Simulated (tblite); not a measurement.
C₄H₁₁NOSi₂.
Numbering: `[SiH3:1][N:2]([SiH3:3])[C:4]1=[CH:5][O:6][CH2:7][CH2:8]1` (hydrogens: H9, H10, H11 on Si1; H12, H13, H14 on Si3; H15 on C5; H16, H17 on C7; H18, H19 on C8)

Structure optimised with GFN2-xTB, isolated species.

(1) What internal coordinates does the optimisation give?

## Answers

(1) 
```
                     bond  length (Å)   order
           Si1–N2, N2–Si3       1.746  single
                    N2–C4       1.390  single
                    C4=C5       1.331  double
                    C5–O6       1.377  single
                    O6–C7       1.425  single
                    C7–C8       1.537  single
                    C4–C8       1.511  single
 Si1–H9, Si1–H10, Si3–H13       1.467  single
Si1–H11, Si3–H12, Si3–H14       1.459  single
                   C5–H15       1.072  single
           C7–H16, C7–H17       1.095  single
           C8–H18, C8–H19       1.092  single
```

Bonds in one row agree within 0.01 Å and their mean is given. Orders are formal, as drawn. A selection of angles:
```
     angle  degrees
 N2–Si1–H9    109.6
N2–Si1–H11    105.9
H9–Si1–H10    109.8
H9–Si1–H11    111.0
Si1–N2–Si3    125.1
 Si1–N2–C4    118.0
N2–Si3–H13    110.8
N2–Si3–H14    106.9
  N2–C4–C5    128.5
  N2–C4–C8    123.0
  C5–C4–C8    108.5
  C4–C5–O6    114.7
 C4–C5–H15    130.5
 O6–C5–H15    114.8
  C5–O6–C7    107.5
  O6–C7–C8    107.6
 O6–C7–H16    108.0
 C8–C7–H16    112.3
H16–C7–H17    108.4
 C7–C8–H18    112.2
  C4–C8–C7    101.8
 C4–C8–H18    111.6
H18–C8–H19    108.0
```

Torsions: Si1–N2–C4–C5 -153° (antiperiplanar); N2–C4–C5–O6 -178° (antiperiplanar); C4–C5–O6–C7 0° (synperiplanar); C5–O6–C7–C8 -1° (synperiplanar); O6–C7–C8–C4 1° (synperiplanar); N2–C4–C8–C7 178° (antiperiplanar). The mirror-image conformer, all signs reversed, is as good.

Si1 (SiH3 silicon) is distorted tetrahedral (angles from 105.9° to 111.0°). The 2 C–O bonds span 1.377 Å (C5–O6, drawn single) to 1.425 Å (O6–C7, drawn single), a spread of 0.048 Å. N2 (nitrogen bridging silicon atoms) is planar (angles 125.1°, 118.0° and 116.6°, sum 359.7°, 0.05 Å off the plane of its three neighbours). The C–C distances run from 1.331 Å (C4=C5, drawn double) to 1.537 Å (C7–C8, drawn single), a spread of 0.206 Å. The 5-membered ring C4–C5–O6–C7–C8 has internal angles of 101.8° to 114.7°; it is planar, 0.00 Å rms from its mean plane, widest ring torsion 1°. O6 (cyclic ether oxygen) is bent (angle 107.5°). Of the pairs four or more bonds apart, Si1···H18 is among the closest relative to their van der Waals radii: 2.91 Å, 88 % of the sum of Bondi's values.

Point group: C1 (no symmetry element, even within 0.4 Å). Its GFN2-xTB frequencies are all real (lowest 38 cm⁻¹).

The numbers are calculated, not measured.

Wall-clock times with 19 atoms in the input: GFN2-xTB harmonic vibrations run, 1.3 s; GFN2-xTB geometry optimisation, 3.4 s. They ran on one thread of Arm Neoverse N1. This isn't a like-for-like benchmark. The hosts were shared, so the times are rough.
